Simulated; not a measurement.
Basis-set extrapolation for C2H4AlNO (PBE0-D4/def2-TZVP geometry, frozen core, the Gaussian-basis code of the program). Multiplicity 1, RHF reference.

```csv
,def2-TZVPP,def2-QZVPP
HF,-449.394191,-449.411100
MP2 correlation,-0.826637,-0.886935
CCSD(T) correlation,-0.884681,not run
```

Energies in hartree. Use E(X) = E(∞) + A·exp(−7.88·√X) for Hartree–Fock and E(X) = E(∞) + B·X^(−2.97) for correlation, with X = 3 and 4, and add CCSD(T) minus MP2 of the smaller set to the MP2 limit.

Q: What is the CCSD(T) energy at the basis-set limit?

A: HF limit: -449.411100 + (-0.016909) × 0.13774 = -449.41343. MP2 limit: -0.886935 + (-0.060298) × 0.74074 = -0.93160. Higher-order term: -0.884681 − (-0.826637) = -0.05804. Total: -450.40307 hartree, 3.38 eV below CCSD(T)/def2-TZVPP.

Wall-clock times of runs on this molecule (9 atoms): PBE0-D4/def2-TZVPP single point, 3.8 s; PBE0-D4/def2-TZVP vibrational analysis, 3.1 min. They ran on 2 threads of Arm Neoverse V1. The hosts were shared, and the program was a development build.
